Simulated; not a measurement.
Relaxation of InMe2Cl (C₂H₆ClIn) with RKS PBE0-D4/def2-SVP.

```sh
$ dft run in.yaml --threads 2 --pin off --events-out ev --progress --plain --max-ram 4352MiB
```

```yaml
crystal:
  periodic: [false, false, false]
  atoms:
    - {symbol: In, position_ang: [-0.260550, -0.441750, -0.000800]}
    - {symbol: C, position_ang: [1.955970, -0.773480, -0.004300]}
    - {symbol: H, position_ang: [2.386760, -0.385690, 0.916490]}
    - {symbol: H, position_ang: [2.406620, -0.269880, -0.856740]}
    - {symbol: H, position_ang: [2.122580, -1.846440, -0.071230]}
    - {symbol: C, position_ang: [-1.626830, 1.333640, 0.005070]}
    - {symbol: H, position_ang: [-1.503870, 1.893490, -0.919700]}
    - {symbol: H, position_ang: [-1.399570, 1.976100, 0.852960]}
    - {symbol: H, position_ang: [-2.645080, 0.958080, 0.080720]}
    - {symbol: Cl, position_ang: [-1.436040, -2.444080, -0.002450]}
basis:
  gaussian: {orbitals: def2-SVP}
hamiltonian: {xc: pbe0, dispersion: d4}
scf: {omitted_lower_state_checks: [starts]}
output: {orbitals: {seedname: orbitals}}
relax: {f_tol: 0.02, max_steps: 100}
```

Hardware: 2 threads of Arm Neoverse V1 on a shared host. Wall time 16 s.

Positions (Å) and forces (eV/Å) at steps 1, 2, 4 of 4:

```xyz
10
step=1 energy=-19857.4238 eV
In   -0.261   -0.442   -0.001    0.769    1.290    0.003
C     1.956   -0.773   -0.004   -1.216    0.124   -0.008
H     2.387   -0.386    0.916    0.125    0.158    0.336
H     2.407   -0.270   -0.857    0.134    0.203   -0.309
H     2.123   -1.846   -0.071    0.057   -0.352   -0.020
C    -1.627    1.334    0.005    0.692   -1.003    0.007
H    -1.504    1.893   -0.920    0.075    0.188   -0.337
H    -1.400    1.976    0.853    0.114    0.219    0.305
H    -2.645    0.958    0.081   -0.334   -0.119    0.023
Cl   -1.436   -2.444   -0.002   -0.417   -0.707   -0.001
10
step=2 energy=-19857.5342 eV
In   -0.241   -0.410    0.000   -0.152   -0.239   -0.002
C     1.858   -0.727   -0.005    0.024   -0.092   -0.011
H     2.274   -0.323    0.925    0.143    0.020    0.052
H     2.297   -0.202   -0.862    0.139    0.029   -0.041
H     2.058   -1.802   -0.074    0.086   -0.032    0.001
C    -1.539    1.271    0.006   -0.089   -0.030    0.013
H    -1.394    1.827   -0.928   -0.050    0.134   -0.053
H    -1.287    1.913    0.858   -0.042    0.138    0.041
H    -2.575    0.923    0.083   -0.068    0.058   -0.001
Cl   -1.451   -2.469   -0.002    0.008    0.014    0.000
10
step=4 energy=-19857.5507 eV
In   -0.238   -0.405    0.000    0.005    0.009   -0.001
C     1.883   -0.744   -0.005   -0.007    0.001   -0.001
H     2.325   -0.356    0.925    0.002    0.000    0.001
H     2.350   -0.226   -0.855    0.001    0.001    0.001
H     2.078   -1.822   -0.079    0.000   -0.002    0.000
C    -1.566    1.284    0.005    0.005   -0.005    0.002
H    -1.448    1.854   -0.928   -0.001    0.001   -0.001
H    -1.334    1.948    0.851    0.000    0.002   -0.001
H    -2.602    0.930    0.088   -0.001   -0.001    0.000
Cl   -1.447   -2.461   -0.003   -0.003   -0.005    0.000
```

In the def2 sets In takes a core potential; there is no spin–orbit coupling.
